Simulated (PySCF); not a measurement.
**Correlation energy of Tc (technetium, neutral)**

[Kr] 4d5 5s1 5p1, high-spin 8P determinant (an excited configuration). Computed with PySCF 2.14 in def2-QZVPPD with the def2 core potential (28 electrons) (7s5p4d4f2g, 88 functions), with scalar relativity through the core potential. Frozen: 4s2 4p6; 7 electrons correlated.

```csv
level,correlation energy (mhartree)
CCSD,-97.98
(T),-2.24
CCSD(T),-100.22
```

Diagnostics: T1 = 0.0096, D1 = 0.0322, largest double amplitude 0.030.

Cost of the coupled-cluster step: of the order of 16 core-seconds, for 7 correlated electrons.
